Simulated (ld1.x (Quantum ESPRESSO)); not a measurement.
Cutoff test, magnesium, TM

Mg, norm-conserving Troullier–Martins (Kleinman–Bylander form), made with ld1.x (Quantum ESPRESSO) 7.5 (PBEsol, scalar-relativistic). Core [He], reference 2s2 2p6 3s2 3p0. Waves: 2p (bound): rc 0.60 bohr; 3d channel at 0.1 Ry: rc 0.98 bohr; 2s (bound): rc 0.70 bohr. Local part: the s channel. Core correction: none.

Occupied shells without a wave of their own: 3s. They enter only through the test configuration that unscreens the potential.

The pseudo-atom Hamiltonian at the reference potential is diagonalised in spherical Bessel functions j_l(qr) that vanish at 20 bohr, with q² up to the cutoff. All-electron valence levels (Ry): 2p -3.4214, 3p -0.0959, 2s -5.8500, 3s -0.3439.

How do the lowest levels (Ry) of each channel move with the cutoff, and are there ghosts?

```csv
cutoff (Ry),p #1,p #2,d #1,s #1,s #2,f #1,Σ f·Δε (mRy)
8,-0.4669,0.0086,0.0549,-4.4595,-0.2530,0.1085,20687.3
15,-0.8142,-0.0110,0.0548,-5.3276,-0.3087,0.1085,16756.1
25,-1.2091,-0.0287,0.0548,-5.6278,-0.3336,0.1085,13736.5
35,-1.5426,-0.0415,0.0548,-5.6486,-0.3365,0.1085,11687.8
50,-1.9052,-0.0537,0.0548,-5.6714,-0.3371,0.1085,9465.2
70,-2.2759,-0.0651,0.0548,-5.7399,-0.3399,0.1085,7098.5
100,-2.7153,-0.0778,0.0548,-5.8145,-0.3435,0.1085,4305.4
140,-3.0640,-0.0872,0.0548,-5.8429,-0.3451,0.1085,2153.5
180,-3.2711,-0.0925,0.0548,-5.8441,-0.3452,0.1085,908.6
260,-3.4072,-0.0957,0.0548,-5.8478,-0.3453,0.1085,83.9
400,-3.4205,-0.0960,0.0548,-5.8499,-0.3455,0.1085,0.0
```

Result: no extra level below or beside the all-electron valence levels (p, d, s, f tested); 10 mRy is reached at over 300 Ry and 1 mRy at over 300 Ry.

Timing: the run behind this needed 0.95 s on one thread (processor not recorded).
